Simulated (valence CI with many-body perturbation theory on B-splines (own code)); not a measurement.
Forbidden lines of Hs95+

Level of theory: relativistic CI+MBPT: three valence electrons over a frozen Dirac-Fock core [Ne], a basis of 11 s, 11 p, 9 d, 7 f, 5 g, 2 h, 1 i functions for each j, with the one-electron correlation potential Σ1, the two-electron term Σ2, the three-electron term Σ3, Breit, model QED; selected CI, second order for the rest (own B-spline code, finite nucleus).

No measured spectrum was set against this ion. As an estimate, large intervals hold to a few tenths of a per cent, small ones and those within an open d or f shell to about a per cent.

Lines 1 to 15 of 15 in falling wavelength, among levels below 53631 × 10³ cm⁻¹, chosen from the decays that carry over 1 % of a level's rate. Wavelengths and rates use the calculated energies. Electric multipoles are in the length gauge, E1 and E2 with the static RPA response of the core. Weak lines are less certain than strong ones. Lines between different terms over intervals too small for the method are left out, as are lines whose strength nearly cancels.

Levels are named by their leading jj configuration (3d3/2^4 stands for four electrons in 3d with j = 3/2), which in mixed levels can hold well under half, so a name can repeat and another be missing. Letters in brackets count levels of one name in rising energy.

```
λ vac (Å)                       Upper                       Lower  Type   A (s⁻¹)  Branch %
    5.156      (3s 3p3/2 3d5/2) J=9/2      (3s 3p1/2 3d5/2) J=7/2    M1  5.95e+10      82.9
    5.156      (3s 3p3/2 3d5/2) J=9/2      (3s 3p1/2 3d5/2) J=7/2    E2  3.63e+09       5.1
    5.148  (3s 3p1/2 3p3/2) J=3/2 [a]          (3s 3p1/2^2) J=1/2    M1  6.18e+10       7.1
    5.100      (3s 3p3/2 3d5/2) J=9/2  (3s 3p1/2 3d5/2) J=5/2 [a]    E2  6.94e+09       9.7
    5.083      (3s 3p1/2 3p3/2) J=5/2          (3s 3p1/2^2) J=1/2    E2  9.30e+09      18.4
    5.033          (3s^2 3p3/2) J=3/2          (3s^2 3p1/2) J=1/2    M1  5.96e+10      47.8
    5.033          (3s^2 3p3/2) J=3/2          (3s^2 3p1/2) J=1/2    E2  1.14e+10       9.1
    5.007      (3s 3p3/2 3d5/2) J=1/2      (3s 3p1/2 3d5/2) J=3/2    M1  6.05e+10       1.2
    4.049  (3s 3p1/2 3d3/2) J=3/2 [a]          (3s^2 3p1/2) J=1/2    E2  5.52e+09       4.4
    4.005      (3s 3p1/2 3d3/2) J=5/2          (3s^2 3p1/2) J=1/2    E2  2.28e+10      25.8
    3.967       (3p1/2^2 3d3/2) J=3/2          (3s 3p1/2^2) J=1/2    E2  3.49e+10       8.8
    3.439  (3s 3p1/2 3d5/2) J=5/2 [b]          (3s^2 3p1/2) J=1/2    E2  8.18e+10       3.5
    3.435      (3s 3p1/2 3d5/2) J=3/2          (3s^2 3p1/2) J=1/2    E2  8.91e+10       2.0
    3.425       (3p1/2^2 3d5/2) J=5/2          (3s 3p1/2^2) J=1/2    E2  7.06e+10       2.9
    3.423      (3s 3p3/2 3d5/2) J=1/2          (3s^2 3p3/2) J=3/2    E2  8.88e+10       1.7
```

Time and hardware: the run behind this took 98 s of wall time on one thread of Arm Neoverse V2. The host was shared, so the time is rough.
